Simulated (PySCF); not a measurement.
PySCF input for B(H)2(vinyl) (C2H5B), SMILES BC=C, B3LYP/def2-TZVPD. Geometry optimised at B3LYP-D3(BJ)/def2-TZVP.

```python
import numpy as np
from pyscf import gto, scf, dft, lo
from pyscf.data import radii
from pyscf.prop.polarizability import rks as pol

mol = gto.M(
    atom='''
    B    -0.20597693   -1.34706000    0.00000000
    H    -1.39907260   -1.39327102    0.00000000
    H     0.41692749   -2.36377951   -0.00000001
    C     0.48412266    0.02401094    0.00000000
    C    -0.22927256    1.15973602   -0.00000000
    H     1.56813644    0.11144718   -0.00000000
    H     0.22860694    2.14404593    0.00000000
    H    -1.31381424    1.13437561   -0.00000000
    ''',
    basis='def2-TZVPD',
    charge=0,
    spin=0,
    symmetry=True,
    max_memory=1600,
    verbose=4,
)
mf = dft.RKS(mol, xc='b3lyp').density_fit(auxbasis='def2-universal-jkfit')
mf.grids.level = 3
mf.conv_tol = 1e-10
mf.max_cycle = 100
mf.kernel()
mf.analyze()

dm = mf.make_rdm1()
dma, dmb = (dm[0], dm[1]) if dm.ndim == 3 else (dm / 2, dm / 2)
S, Zs, sl = mol.intor('int1e_ovlp'), mol.atom_charges(), mol.aoslice_by_atom()[:, 2:]
def atom_sum(d, blocks=sl):
    return np.array([d[p0:p1].sum() for p0, p1 in blocks])
pop = {'Mulliken': (atom_sum(np.diag(dma @ S)), atom_sum(np.diag(dmb @ S)))}
for name, c in (('lowdin', lo.orth_ao(mol, 'lowdin', pre_orth_ao=None)), ('meta_lowdin', lo.orth_ao(mol, 'meta_lowdin'))):
    c = S @ c
    pop[name] = (atom_sum(np.diag(c.T @ dma @ c)), atom_sum(np.diag(c.T @ dmb @ c)))
orbo = mf.mo_coeff[:, mf.mo_occ > 0]
c = S @ lo.vec_lowdin(lo.iao.iao(mol, orbo), S)
ref = lo.iao.reference_mol(mol).aoslice_by_atom()[:, 2:]
pop['IAO'] = (atom_sum(np.diag(c.T @ dma @ c), ref), atom_sum(np.diag(c.T @ dmb @ c), ref))
for name, (a, b) in pop.items():
    print(name, 'charges', (Zs - a - b).round(4), 'spin', (a - b).round(4))
PS, RS = (dma + dmb) @ S, (dma - dmb) @ S
mayer = np.array([[(PS[a:b, c:d] * PS[c:d, a:b].T + RS[a:b, c:d] * RS[c:d, a:b].T).sum() for c, d in sl] for a, b in sl])
c = S @ lo.orth_ao(mol, 'lowdin', pre_orth_ao=None)
wa, wb = c.T @ dma @ c, c.T @ dmb @ c
wiberg = np.array([[2 * (wa[a:b, e:f]**2 + wb[a:b, e:f]**2).sum() for e, f in sl] for a, b in sl])
for i in range(mol.natm):
    for j in range(i):
        if max(mayer[i, j], wiberg[i, j]) > 0.1:
            print(f'bond order {mol.atom_symbol(j)}{j + 1}-{mol.atom_symbol(i)}{i + 1}: Mayer {mayer[i, j]:.3f}, Wiberg (Lowdin) {wiberg[i, j]:.3f}')
# multipoles about the centre of nuclear charge
Zn = np.array([gto.charge(mol.atom_pure_symbol(i)) for i in range(mol.natm)])
O = Zn @ mol.atom_coords() / Zn.sum()
R = mol.atom_coords() - O
with mol.with_common_orig(O):
    r, rr = mol.intor('int1e_r'), mol.intor('int1e_rr').reshape(3, 3, mol.nao, mol.nao)
dip = (Zs @ R - np.einsum('xij,ij->x', r, dma + dmb)) * 2.541746473
q2 = np.einsum('a,ax,ay->xy', Zs, R, R) - np.einsum('xyij,ij->xy', rr, dma + dmb)
quad = (1.5 * q2 - 0.5 * np.trace(q2) * np.eye(3)) * 1.3450342
print('dipole / D', dip.round(4), 'traceless quadrupole (Buckingham) / D A', quad.round(4))
# charges fitted to the electrostatic potential on shells of 1.4 to 2.0 van der Waals radii
rv = radii.VDW[Zn]
leb = dft.LebedevGrid.MakeAngularGrid(50)[:, :3]
pts = np.vstack([p for s in (1.4, 1.6, 1.8, 2.0) for i in range(mol.natm) for p in [mol.atom_coord(i) + s * rv[i] * leb]
                 for p in [p[(np.linalg.norm(p[:, None] - mol.atom_coords(), axis=2) >= s * rv - 1e-6).all(1)]]])
A = 1 / np.linalg.norm(pts[:, None] - mol.atom_coords(), axis=2)
V = A @ Zs - np.hstack([np.einsum('gij,ij->g', mol.intor('int1e_grids', grids=p), dma + dmb) for p in np.array_split(pts, 40)])
n = mol.natm
esp = np.linalg.solve(np.block([[A.T @ A, np.ones((n, 1))], [np.ones((1, n)), np.zeros((1, 1))]]), np.r_[A.T @ V, mol.charge])[:n]
print('ESP charges', esp.round(4))
p = pol.Polarizability(mf)
p.max_cycle_cphf = 60
try:
    alpha = p.polarizability()
except RuntimeError as err:
    print('polarisability failed:', err)
```

Log of the run:

```
PySCF version 2.14.0

[INPUT] verbose = 4
[INPUT] num. atoms = 8
[INPUT] num. electrons = 22
[INPUT] charge = 0
[INPUT] spin (= nelec alpha-beta = 2S) = 0
[INPUT] symmetry True subgroup None
[INPUT] Mole.unit = angstrom
[INPUT] Symbol           X                Y                Z      unit          X                Y                Z       unit  Magmom
[INPUT]  1 B     -0.205976930000  -1.347060000000   0.000000000000 AA   -0.389239985679  -2.545574473357   0.000000000000 Bohr   0.0
[INPUT]  2 H     -1.399072600000  -1.393271020000   0.000000000000 AA   -2.643864042383  -2.632900645093   0.000000000000 Bohr   0.0
[INPUT]  3 H      0.416927490000  -2.363779510000  -0.000000010000 AA    0.787878769902  -4.466895892759  -0.000000018897 Bohr   0.0
[INPUT]  4 C      0.484122660000   0.024010940000   0.000000000000 AA    0.914859238096   0.045374100593   0.000000000000 Bohr   0.0
[INPUT]  5 C     -0.229272560000   1.159736020000   0.000000000000 AA   -0.433262346278   2.191583454593   0.000000000000 Bohr   0.0
[INPUT]  6 H      1.568136440000   0.111447180000   0.000000000000 AA    2.963348397550   0.210604647555   0.000000000000 Bohr   0.0
[INPUT]  7 H      0.228606940000   2.144045930000   0.000000000000 AA    0.432004506775   4.051659606188   0.000000000000 Bohr   0.0
[INPUT]  8 H     -1.313814240000   1.134375610000   0.000000000000 AA   -2.482749092154   2.143659225286   0.000000000000 Bohr   0.0

nuclear repulsion = 58.056979164649
point group symmetry = Cs
symmetry origin: [-1.71793283e-09 -4.29483213e-09 -8.58966420e-10]
symmetry axis x: [ 1.00000000e+00  1.61732626e-09 -5.02175253e-10]
symmetry axis y: [ 1.61732626e-09 -1.00000000e+00 -7.73208288e-10]
symmetry axis z: [ 5.02175254e-10 -7.73208251e-10  1.00000000e+00]
num. orbitals of irrep A' = 110
num. orbitals of irrep A" = 46
number of shells = 64
number of NR pGTOs = 211
number of NR cGTOs = 156
basis = def2-TZVPD
ecp = {}


[settings echo left out]
init E= -104.078968790499
[...]
MO #85 (A' #61), energy= 1.20900485041876 occ= 0
MO #86 (A' #62), energy= 1.28587295669288 occ= 0
MO #87 (A' #63), energy= 1.32305464472793 occ= 0
MO #88 (A' #64), energy= 1.39346880806463 occ= 0
MO #89 (A' #65), energy= 1.43900743552442 occ= 0
MO #90 (A" #25), energy= 1.56345901222555 occ= 0
MO #91 (A" #26), energy= 1.57269932011482 occ= 0
MO #92 (A" #27), energy= 1.62525744136515 occ= 0
MO #93 (A' #66), energy= 1.69326746215112 occ= 0
MO #94 (A" #28), energy= 1.79016073245833 occ= 0
MO #95 (A' #67), energy= 1.81404181268656 occ= 0
MO #96 (A' #68), energy= 1.81771994558615 occ= 0
MO #97 (A' #69), energy= 1.83501637683182 occ= 0
MO #98 (A" #29), energy= 1.85646981251252 occ= 0
MO #99 (A' #70), energy= 1.86549182381283 occ= 0
MO #100 (A" #30), energy= 1.89766090763263 occ= 0
MO #101 (A' #71), energy= 1.90106896662506 occ= 0
MO #102 (A' #72), energy= 1.92780102134022 occ= 0
MO #103 (A" #31), energy= 1.94414803890684 occ= 0
MO #104 (A' #73), energy= 2.00051766257956 occ= 0
MO #105 (A" #32), energy= 2.01316697082903 occ= 0
MO #106 (A' #74), energy= 2.0142902972494 occ= 0
MO #107 (A' #75), energy= 2.05914912709703 occ= 0
MO #108 (A' #76), energy= 2.1310576229673 occ= 0
MO #109 (A" #33), energy= 2.13967108522857 occ= 0
MO #110 (A' #77), energy= 2.19524219311421 occ= 0
MO #111 (A' #78), energy= 2.25660535996798 occ= 0
MO #112 (A" #34), energy= 2.27791207391129 occ= 0
MO #113 (A' #79), energy= 2.34470041758995 occ= 0
MO #114 (A" #35), energy= 2.38275350205093 occ= 0
MO #115 (A' #80), energy= 2.42682141311391 occ= 0
MO #116 (A' #81), energy= 2.46668013159432 occ= 0
MO #117 (A" #36), energy= 2.47659817966046 occ= 0
MO #118 (A' #82), energy= 2.50218116758542 occ= 0
MO #119 (A' #83), energy= 2.55907929150537 occ= 0
MO #120 (A' #84), energy= 2.66469516232555 occ= 0
MO #121 (A" #37), energy= 2.68179818523594 occ= 0
MO #122 (A' #85), energy= 2.70682720237594 occ= 0
MO #123 (A' #86), energy= 2.81173134789367 occ= 0
MO #124 (A' #87), energy= 2.88710219547068 occ= 0
MO #125 (A' #88), energy= 2.89683544030706 occ= 0
MO #126 (A' #89), energy= 2.91579523303509 occ= 0
MO #127 (A" #38), energy= 2.95714849742666 occ= 0
MO #128 (A' #90), energy= 3.01858448984363 occ= 0
MO #129 (A" #39), energy= 3.08373692117976 occ= 0
MO #130 (A' #91), energy= 3.09446491611639 occ= 0
MO #131 (A" #40), energy= 3.1371734246842 occ= 0
MO #132 (A' #92), energy= 3.1445674632776 occ= 0
MO #133 (A" #41), energy= 3.17552317658664 occ= 0
MO #134 (A' #93), energy= 3.22560574916415 occ= 0
MO #135 (A" #42), energy= 3.27374877367935 occ= 0
MO #136 (A' #94), energy= 3.32368715510736 occ= 0
MO #137 (A' #95), energy= 3.41531654874637 occ= 0
MO #138 (A' #96), energy= 3.45405652144959 occ= 0
MO #139 (A" #43), energy= 3.47402139172974 occ= 0
MO #140 (A' #97), energy= 3.51982043513919 occ= 0
MO #141 (A" #44), energy= 3.555388239666 occ= 0
MO #142 (A' #98), energy= 3.56554232800266 occ= 0
MO #143 (A' #99), energy= 3.68484455238028 occ= 0
MO #144 (A' #100), energy= 3.81295949717739 occ= 0
MO #145 (A" #45), energy= 3.82106339854758 occ= 0
MO #146 (A' #101), energy= 4.00008213854702 occ= 0
MO #147 (A' #102), energy= 4.1891807835979 occ= 0
MO #148 (A' #103), energy= 4.32264470548871 occ= 0
MO #149 (A" #46), energy= 4.36931439264294 occ= 0
MO #150 (A' #104), energy= 4.55410695945798 occ= 0
MO #151 (A' #105), energy= 4.68464950872993 occ= 0
MO #152 (A' #106), energy= 4.74041056291771 occ= 0
MO #153 (A' #107), energy= 4.95576108209837 occ= 0
MO #154 (A' #108), energy= 14.8724287130552 occ= 0
MO #155 (A' #109), energy= 22.3107170134818 occ= 0
MO #156 (A' #110), energy= 22.7744843646885 occ= 0
 ** Mulliken pop on meta-lowdin orthogonal AOs  **
 ** Mulliken pop  **
pop of  0 B 1s            1.99972
pop of  0 B 2s            0.91039
pop of  0 B 3s            0.00355
pop of  0 B 4s            0.00015
pop of  0 B 5s            0.00025
pop of  0 B 6s            0.00016
pop of  0 B 2px           0.98165
pop of  0 B 2py           0.92110
pop of  0 B 2pz           0.17364
pop of  0 B 3px           0.00612
pop of  0 B 3py           0.00611
pop of  0 B 3pz           0.00000
pop of  0 B 4px           0.00075
pop of  0 B 4py           0.00145
pop of  0 B 4pz           0.00024
pop of  0 B 3dxy          0.00182
pop of  0 B 3dyz          0.00074
pop of  0 B 3dz^2         0.00117
pop of  0 B 3dxz          0.00001
pop of  0 B 3dx2-y2       0.00158
pop of  0 B 4dxy          0.00047
pop of  0 B 4dyz          0.00001
pop of  0 B 4dz^2         0.00014
pop of  0 B 4dxz          0.00002
pop of  0 B 4dx2-y2       0.00058
pop of  0 B 5dxy          0.00064
pop of  0 B 5dyz          0.00026
pop of  0 B 5dz^2         0.00014
pop of  0 B 5dxz          0.00001
pop of  0 B 5dx2-y2       0.00031
pop of  0 B 4f-3          0.00015
pop of  0 B 4f-2          0.00005
pop of  0 B 4f-1          0.00021
pop of  0 B 4f+0          0.00001
pop of  0 B 4f+1          0.00022
pop of  0 B 4f+2          0.00000
pop of  0 B 4f+3          0.00069
pop of  1 H 1s            0.99499
pop of  1 H 2s            0.00271
pop of  1 H 3s            0.00092
pop of  1 H 2px           0.00111
pop of  1 H 2py           0.00046
pop of  1 H 2pz           0.00001
pop of  1 H 3px           0.00020
pop of  1 H 3py           0.00111
pop of  1 H 3pz           0.00000
pop of  2 H 1s            0.99020
pop of  2 H 2s            0.00288
pop of  2 H 3s            0.00096
pop of  2 H 2px           0.00052
pop of  2 H 2py           0.00109
pop of  2 H 2pz           0.00000
pop of  2 H 3px           0.00089
pop of  2 H 3py           0.00042
pop of  2 H 3pz           0.00001
pop of  3 C 1s            1.99988
pop of  3 C 2s            0.99962
pop of  3 C 3s            0.00296
pop of  3 C 4s            0.00056
pop of  3 C 5s            0.00039
pop of  3 C 6s            0.00029
pop of  3 C 2px           1.10537
pop of  3 C 2py           1.12066
pop of  3 C 2pz           0.94810
pop of  3 C 3px           0.00332
pop of  3 C 3py           0.00319
pop of  3 C 3pz           0.00057
pop of  3 C 4px           0.00046
pop of  3 C 4py           0.00080
pop of  3 C 4pz           0.00013
pop of  3 C 3dxy          0.00148
pop of  3 C 3dyz          0.00034
pop of  3 C 3dz^2         0.00208
pop of  3 C 3dxz          0.00026
pop of  3 C 3dx2-y2       0.00070
pop of  3 C 4dxy          0.00042
pop of  3 C 4dyz          0.00001
pop of  3 C 4dz^2         0.00011
pop of  3 C 4dxz          0.00004
pop of  3 C 4dx2-y2       0.00106
pop of  3 C 5dxy          0.00029
pop of  3 C 5dyz          0.00025
pop of  3 C 5dz^2         0.00013
pop of  3 C 5dxz          0.00001
pop of  3 C 5dx2-y2       0.00030
pop of  3 C 4f-3          0.00015
pop of  3 C 4f-2          0.00000
pop of  3 C 4f-1          0.00038
pop of  3 C 4f+0          0.00022
pop of  3 C 4f+1          0.00042
pop of  3 C 4f+2          0.00000
pop of  3 C 4f+3          0.00129
pop of  4 C 1s            1.99989
pop of  4 C 2s            1.03606
pop of  4 C 3s            0.00336
pop of  4 C 4s            0.00047
pop of  4 C 5s            0.00016
pop of  4 C 6s            0.00010
pop of  4 C 2px           1.11564
pop of  4 C 2py           1.09920
pop of  4 C 2pz           0.87133
pop of  4 C 3px           0.00376
pop of  4 C 3py           0.00383
pop of  4 C 3pz           0.00082
pop of  4 C 4px           0.00045
pop of  4 C 4py           0.00104
pop of  4 C 4pz           0.00027
pop of  4 C 3dxy          0.00183
pop of  4 C 3dyz          0.00051
pop of  4 C 3dz^2         0.00201
pop of  4 C 3dxz          0.00012
pop of  4 C 3dx2-y2       0.00122
pop of  4 C 4dxy          0.00032
pop of  4 C 4dyz          0.00004
pop of  4 C 4dz^2         0.00011
pop of  4 C 4dxz          0.00002
pop of  4 C 4dx2-y2       0.00069
pop of  4 C 5dxy          0.00030
pop of  4 C 5dyz          0.00000
pop of  4 C 5dz^2         0.00015
pop of  4 C 5dxz          0.00000
pop of  4 C 5dx2-y2       0.00017
pop of  4 C 4f-3          0.00014
pop of  4 C 4f-2          0.00000
pop of  4 C 4f-1          0.00044
pop of  4 C 4f+0          0.00018
pop of  4 C 4f+1          0.00040
pop of  4 C 4f+2          0.00000
pop of  4 C 4f+3          0.00120
pop of  5 H 1s            0.87745
pop of  5 H 2s            0.00445
pop of  5 H 3s            0.00255
pop of  5 H 2px           0.00085
pop of  5 H 2py           0.00033
pop of  5 H 2pz           0.00038
pop of  5 H 3px           0.00025
pop of  5 H 3py           0.00091
pop of  5 H 3pz           0.00010
pop of  6 H 1s            0.86914
pop of  6 H 2s            0.00454
pop of  6 H 3s            0.00276
pop of  6 H 2px           0.00044
pop of  6 H 2py           0.00093
pop of  6 H 2pz           0.00046
pop of  6 H 3px           0.00080
pop of  6 H 3py           0.00040
pop of  6 H 3pz           0.00019
pop of  7 H 1s            0.86720
pop of  7 H 2s            0.00443
pop of  7 H 3s            0.00284
pop of  7 H 2px           0.00094
pop of  7 H 2py           0.00039
pop of  7 H 2pz           0.00046
pop of  7 H 3px           0.00025
pop of  7 H 3py           0.00093
pop of  7 H 3pz           0.00015
 [note: PySCF takes these on meta-Lowdin orbitals]
 ** Mulliken atomic charges  **
charge of    0B =     -0.01452
charge of    1H =     -0.00152
charge of    2H =      0.00302
charge of    3C =     -0.19624
charge of    4C =     -0.14622
charge of    5H =      0.11273
charge of    6H =      0.12034
charge of    7H =      0.12241
Dipole moment(X, Y, Z, Debye):  0.17327,  1.31376,  0.00000
Mulliken charges [ 0.0752 -0.0699 -0.0539 -0.2026 -0.4768  0.237   0.2349  0.2562] spin [0. 0. 0. 0. 0. 0. 0. 0.]
lowdin charges [-0.0245  0.0183  0.0069 -0.1869  0.0048  0.068   0.0579  0.0554] spin [0. 0. 0. 0. 0. 0. 0. 0.]
meta_lowdin charges [-0.0145 -0.0015  0.003  -0.1962 -0.1462  0.1127  0.1203  0.1224] spin [0. 0. 0. 0. 0. 0. 0. 0.]
IAO charges [ 0.0284 -0.0031  0.002  -0.2724 -0.205   0.1451  0.152   0.1528] spin [0. 0. 0. 0. 0. 0. 0. 0.]
bond order B1-H2: Mayer 0.978, Wiberg (Lowdin) 0.847
bond order B1-H3: Mayer 0.979, Wiberg (Lowdin) 0.880
bond order H2-H3: Mayer -0.008, Wiberg (Lowdin) 0.137
bond order B1-C4: Mayer 1.162, Wiberg (Lowdin) 1.335
bond order H2-C4: Mayer -0.000, Wiberg (Lowdin) 0.200
bond order H3-C4: Mayer 0.016, Wiberg (Lowdin) 0.197
bond order B1-C5: Mayer 0.125, Wiberg (Lowdin) 0.490
bond order C4-C5: Mayer 1.741, Wiberg (Lowdin) 2.028
bond order B1-H6: Mayer 0.010, Wiberg (Lowdin) 0.176
bond order C4-H6: Mayer 0.898, Wiberg (Lowdin) 0.840
bond order C5-H6: Mayer -0.008, Wiberg (Lowdin) 0.241
bond order C4-H7: Mayer 0.028, Wiberg (Lowdin) 0.233
bond order C5-H7: Mayer 0.921, Wiberg (Lowdin) 0.894
bond order C4-H8: Mayer 0.005, Wiberg (Lowdin) 0.237
bond order C5-H8: Mayer 0.913, Wiberg (Lowdin) 0.877
bond order H7-H8: Mayer 0.010, Wiberg (Lowdin) 0.119
dipole / D [0.1733 1.3138 0.    ] traceless quadrupole (Buckingham) / D A [[ 0.7179 -0.7182  0.    ]
 [-0.7182 -0.206  -0.    ]
 [ 0.     -0.     -0.5119]]
ESP charges [ 0.2505 -0.1081 -0.1187 -0.134  -0.3126  0.0967  0.165   0.1612]
Isotropic polarizability 42.4860785475
Polarizability anisotropy 23.0448482231
 [note: PySCF takes this from the diagonal elements only; the xy element, -2.55 bohr^3 in this frame, is left out, so the full anisotropy is slightly larger]
```

Self-consistency was reached.
